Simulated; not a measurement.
Reactions of `CC(C)C=O`.

Isolated molecules relaxed with PBE0-D4/def2-TZVP; ΔE leaves out vibrations. CCSD(T)/CBS is the MP2 limit (def2-TZVPP, def2-QZVPP) plus CCSD(T) − MP2 in def2-TZVPP, frozen cores. This one scheme is used for every species. DFT in def2-TZVPP. Triplets are unrestricted, without spin–orbit coupling. For Ga, Se outer-core shells are correlated without core-valence functions, which leaves a few kJ/mol of doubt a bond. Scalar relativity is left out up to krypton. One conformer a species, not always the lowest.

| reaction | CCSD/CBS(def2) (kcal/mol) | r2SCAN-D4 (kcal/mol) | ωB97M-V (kcal/mol) | CCSD(T)/CBS(def2) (kcal/mol) |
| --- | --- | --- | --- | --- |
| `CC(C)C=O` → `C=COCC` | 16.8 | 15.9 | 16.6 | 16.7 |
| `CC(C)C=O` + NH₃ → `CC(N)C=O` + CH₄ | 6.4 | 5.8 | 5.8 | 6.5 |
| `CC(C)C=O` + `CN(C)C=O` → dimethylacetamide + `CCC=O` | -1.4 | -1.4 | -1.6 | -1.2 |
| `CC(C)C=O` + H₂ → `CCC=O` + CH₄ | -15.3 | -14.7 | -14.7 | -14.2 |
| `CC(C)C=O` + `B[SeH]` → `B[Se]C=O` + propane | 1.4 | -2.2 | 0.9 | 0.4 |
| `CC(C)C=O` → `CCC(C)=O` | -6.1 | -7.2 | -6.5 | -6.0 |
| `CC(C)C=O` → tetrahydrofuran | 4.9 | 5.7 | 5.0 | 5.4 |
| `CC(C)C=O` + `[OH][GaH][Cl]` → `CC(C)[O][GaH][Cl]` + `C=O` | 17.4 | 17.9 | 17.4 | 17.1 |
| `CC(C)C=O` → `CCC=O` + `[CH2]` (triplet) | 103.2 | 100.4 | 106.4 | 106.0 |
| `CC(C)C=O` → `C=C(C)CO` | 11.2 | 12.6 | 12.2 | 11.2 |

Largest T1 diagnostic: 0.016, for `B[Se]C=O`.

Wall-clock times of runs on species here: PBE0-D4/def2-TZVP vibrational analysis (17 runs), 0.15 s to 5.4 min each. They ran on 2 to 4 threads of various AMD EPYC, Arm Neoverse and Intel Xeon processors (where recorded), plus one NVIDIA H100 GPU for one of the runs. Some shared hosts and GPUs; development build.
